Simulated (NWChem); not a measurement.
Species: AlNH3F3; SMILES of its parts N.[Al]([F])([F])[F]

```xyz
8

Al     0.0000     0.0000     0.2730
F     -0.3812     1.6115     0.5707
F      1.5862    -0.4756     0.5707
F     -1.2050    -1.1359     0.5707
N      0.0000     0.0000    -1.7475
H     -0.7026    -0.6593    -2.1119
H      0.9223    -0.2788    -2.1119
H     -0.2197     0.9382    -2.1119
```
Atoms are numbered in this order, from 1.

All runs: NWChem. Pople sets run with spherical d functions. All runs use the structure optimised with PBE-D3(BJ)/def2-SVP. Atomic charges in e: unrestrained fits to the electrostatic potential beside Mulliken populations; buried atoms are poorly determined by the fit.

For level Hartree-Fock/6-31G*:

- ESP Al1 = 1.44
- Mulliken Al1 = 1.65
- Mulliken F2 = -0.62
- Mulliken F3 = -0.62
- Mulliken F4 = -0.62
- ESP N5 = -0.83
- Mulliken N5 = -1.11

Estimate the same quantities for level B3LYP/def2-SVP.


* **ESP Al1**: 1.26
* **Mulliken Al1**: 1.00
* **Mulliken F2**: -0.43
* **Mulliken F3**: -0.43
* **Mulliken F4**: -0.43
* **ESP N5**: -0.63
* **Mulliken N5**: -0.22
